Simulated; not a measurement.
Question: Coulomb parameter of the 6d shell of the bohrium ion Bh+ in the model configuration [Rn] 5f14 6d2.5 7s2 7p1.5, as a second difference U = [E(n + 0.5) + E(n - 0.5) - 2 E(n)] / (0.5)^2 with all orbitals relaxed. "Bare": the charge of the atom changes with n. "Screened": the 7p shell takes up the change at fixed total charge, which measures U(6d,6d) + U(7p,7p) - 2 U(6d,7p). Method: Dirac Kohn-Sham, PBEsol, spin-unpolarised, spherical densities, finite nucleus; open shells are shared between the two j in proportion to 2j + 1; Fermi nuclear charge, rms radius 5.97 fm (estimated from 0.836 A^(1/3) + 0.57 fm); computed with a radial shooting solver on a logarithmic mesh with Libxc functionals. Estimate both.

Answer: U(bare) = 9.499 eV, U(screened by 7p) = 1.436 eV, against the Slater integral F0(6d,6d) = 12.315 eV with frozen orbitals.

Time and hardware: 5 timed runs behind this took 0.24 s of wall time each, on one thread (processor not recorded).
